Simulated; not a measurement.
Values are calculated unless marked as measured or tabulated.
Species: Pu+. Configuration: [Rn] 5f6 7s1.

Code: a radial shooting solver on a logarithmic mesh with Libxc functionals. Model: scalar-relativistic Kohn-Sham, PBEsol, spin-unpolarised, spherical densities, finite nucleus; Fermi nuclear charge, rms radius 5.8948 fm.

Energy parts (eV):
total: -803874.24
kinetic: 952532.44
electron-nucleus: -2041255.47
Hartree: 298002.92
exchange-correlation: -13154.13

Orbitals (lengths in bohr, moments of r in powers of bohr; r(90%) holds 90 % of the orbital's charge):
orbital  occ.  eigenvalue (eV)   <1/r>      <r^2>  r(90%)      <r>
1s          2        -122141.8   127.4  0.0002465  0.0246  0.01323
2s          2        -23033.55   30.05   0.003671  0.0868  0.05551
2p          6        -19008.82   24.82   0.003317  0.0851  0.05200
3s          2        -5859.704   11.06    0.02351   0.210   0.1432
3p          6        -4747.689   9.596    0.02540   0.221   0.1479
3d         10        -3810.559   8.881    0.02119   0.208   0.1347
4s          2        -1514.737   4.835     0.1080   0.442   0.3095
4p          6        -1151.557   4.233     0.1267   0.482   0.3341
4d         10        -795.8202   3.824     0.1379   0.512   0.3463
4f         14        -422.6918   3.483     0.1354   0.526   0.3405
5s          2        -342.7691   2.199     0.4569   0.902   0.6394
5p          6        -229.0705   1.891     0.5832    1.03   0.7209
5d         10        -112.0825   1.572     0.8083    1.23   0.8435
5f          6          -8.1600  0.9690      2.532    2.33    1.411
6s          2         -55.1693  0.9305      2.247    2.02    1.418
6p          6         -28.6514  0.7277      3.543    2.57    1.773
7s          1          -8.9195  0.3326      15.80    5.42    3.754

The highest occupied level is 5f at -8.160 eV. The density falls to 0.001 e/bohr^3 at r = 4.57 bohr.

Time and hardware: the run behind this took 0.19 s of wall time on one thread (processor not recorded).
